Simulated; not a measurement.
Task: Ionisation ladder of nobelium, from No LXXVII to No LXXX. Each ion is in the ground configuration listed by NIST, and IE = E(next ion) - E(this ion). Calculated with a radial shooting solver on a logarithmic mesh with Libxc functionals: Dirac Kohn-Sham, PBE, spin-unpolarised, spherical densities, finite nucleus; open shells fill j = l - 1/2 first; Fermi nuclear charge, rms radius 5.9 fm (estimated from 0.836 A^(1/3) + 0.57 fm).

| species | configuration | IE, Delta-SCF (eV) | <r> HOMO (bohr) |
|---|---|---|---|
| No LXXVII | [Ar] 3d8 | ? | 0.118 |
| No LXXVIII | [Ar] 3d7 | 10271.5 | 0.118 |
| No LXXIX | [Ar] 3d6 | ? | 0.117 |
| No LXXX | [Ar] 3d5 | 10670.9 | 0.116 |

Estimate the withheld Delta-SCF values.

Result: No LXXVII: 10073.8 eV (NIST 10060); No LXXIX: 10470.5 eV (NIST 10470).

Beside tabulated values, note that spin-unpolarised runs miss the spin-polarisation part of the exchange energy of open shells.

Timing: 5 timed runs behind this took 0.07 to 4 s of wall time each (median 0.08 s), on one thread (processor not recorded).
